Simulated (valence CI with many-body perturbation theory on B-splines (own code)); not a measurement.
## Valence orbitals of Ts77+

Computed by relativistic CI+MBPT: four valence electrons over a frozen Dirac-Fock core [Kr], a basis of 9 s, 9 p, 10 d, 8 f, 5 g, 3 h, 1 i functions for each j, with the one-electron correlation potential Σ1, the two-electron term Σ2, the three-electron term Σ3, Breit, model QED; selected CI, second order for the rest (own B-spline code, finite nucleus).

No measured spectrum was set against this ion. As an estimate, large intervals hold to a few tenths of a per cent, small ones and those within an open d or f shell to about a per cent. The list stops below the first excitations out of the core. Only levels of the ground parity were solved; by the run's estimate the other parity begins above the list, which can be wrong where configurations are misplaced. The start configuration was taken from a lighter ion of the sequence.

These are the spectroscopic orbitals of the CI (the correlating ones are not listed), shaped by the core and the other valence electrons. h is the expectation value of the core's Dirac-Fock operator, without the valence repulsion; Σ1 is computed up to l = 3 at one energy for each symmetry, that of its lowest orbital but kept below the first core excitation, so for empty shells it is not the orbital's own correlation shift; Breit and QED include the response of the core.

```csv
Orbital,h (hartree),Σ1 (cm⁻¹),Breit (cm⁻¹),QED (cm⁻¹),⟨r⟩ (bohr)
5s1/2,-180.91,-14965,47338,30301,0.3425
6s1/2,-118.54,-6005,24496,16219,0.5229
7s1/2,-83.694,-3160,14110,9630,0.7421
5p1/2,-176.65,-16729,71705,7918,0.3393
6p1/2,-116.21,-6903,38088,4292,0.5219
7p1/2,-82.29,-3665,21671,2565,0.7433
5p3/2,-156.25,-10678,27713,8019,0.3867
6p3/2,-105.17,-4841,15443,4531,0.5786
7p3/2,-75.636,-2694,11324,2777,0.8103
4d3/2,-245.08,-27836,61659,-2441,0.2159
5d3/2,-149.93,-13781,27941,-703,0.3765
6d3/2,-101.68,-6524,15448,-328,0.5743
4d5/2,-237.51,-24612,39407,550,0.2245
5d5/2,-146.35,-13227,18421,602,0.3868
6d5/2,-99.679,-6173,10377,383,0.5867
4f5/2,-223.43,-51070,26743,-4131,0.1988
5f5/2,-140.07,-13684,11834,-1648,0.3665
4f7/2,-220.95,-39609,12461,-2403,0.2027
5f7/2,-138.85,-12328,5575,-855,0.3708
5g7/2,-134.13,,1287,-870,0.3348
5g9/2,-133.61,,-629,-488,0.3371
```

Among the shells of the start configuration 4d4, Σ1 is largest in size for 4d3/2, where it is 0.052 % of h.

Lowest root of each symmetry, sizes in configuration state functions:

| J | Parity | Roots | Reference | Variational | Second order | Change by selected CI (cm⁻¹) | Change by second order (cm⁻¹) |
| --- | --- | --- | --- | --- | --- | --- | --- |
| 0 | even | 2 | 26 | 5433 | 31237 | -8496 | -2 |
| 1 | even | 1 | 44 | 8128 | 72022 | -6968 | -11 |
| 2 | even | 2 | 78 | 18306 | 136511 | -8696 | -14 |
| 3 | even | 2 | 77 | 20881 | 162842 | -8783 | -14 |
| 4 | even | 2 | 85 | 21367 | 169559 | -8265 | -13 |

Timing: the run behind this took 71 s of wall time on one thread of Arm Neoverse V1. The host was shared with other jobs.
